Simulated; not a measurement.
Reaction (ligand exchange at the Si–O bond): `[OH][Al]([F])[O][SiH3]` + `[CH3][Ge][OH]` → `[CH3][Ge][O][SiH3]` + `[OH][Al]([OH])[F]`

Program: an electronic-structure code. Geometries: PBE0-D4/def2-TZVP. ΔE: electronic, gas phase. CCSD(T)/CBS is the MP2 limit (def2-TZVPP, def2-QZVPP) plus CCSD(T) − MP2 in def2-TZVPP, frozen cores. Functionals use def2-TZVPP. B3LYP here is the variant with VWN-RPA as its local correlation; programs differ in this. HSE06 is defined as in plane-wave codes. For Ge outer-core shells are correlated without core-valence functions, which leaves a few kJ/mol of doubt a bond. Scalar relativity is left out up to krypton. Each species was taken in one conformer, which may not be the lowest.

```csv
level,ΔE (kJ/mol),difference from CCSD(T)/CBS
BLYP-D4,7.7,-1.2
r2SCAN0-D4,10.4,1.5
HSE06-D4,9.0,0.1
CAM-B3LYP-D4,10.2,1.3
ωB97M-V,9.7,0.8
revPBE,10.0,1.1
BLYP,10.6,1.7
r2SCAN,10.4,1.5
B3LYP,11.2,2.3
RPA@PBE/def2-TZVPP,10.3,1.4
HF/def2-SVP,16.0,7.1
CCSD/def2-SVP,12.2,3.3
CCSD(T)/def2-SVP,11.6,2.7
SCS-MP2/def2-TZVPP,8.7,-0.2
CCSD(T)/def2-TZVPP,9.2,0.3
CCSD/CBS(def2),9.8,0.9
CCSD(T)/CBS,8.9,0
```

Largest T1 diagnostic among the species: 0.014.

In def2-TZVPP, CCSD(T) changes the Hartree–Fock value by −4.8 kJ/mol (the triples alone add −1.0 kJ/mol) and MP2 changes it by −6.8 kJ/mol. Leaving LDA and LC-ωPBE aside and taking each functional with its dispersion term where it has one, the values, not all of them listed here, spread over 3.5 kJ/mol, from revPBE-D4 to B97M-V.

CCSD(T)/CBS has its own doubt, a few kJ/mol and more with outer-core shells, so smaller differences from it don't rank the levels.

Wall-clock times of runs on species here (6 to 10 atoms): revPBE-D4/def2-TZVPP single point (4 runs), 1.5 to 3.6 s each; CAM-B3LYP-D4/def2-TZVPP single point (4 runs), 2.3 to 11 s each; wB97M-V/def2-TZVPP single point (4 runs), 7 to 19 s each; PBE0-D4/def2-TZVP vibrational analysis (4 runs), 79 s to 7.9 min each. They ran on 2 to 4 threads of Arm Neoverse V2 (where recorded). Some hosts were shared, so the times are rough. The program was a development build.
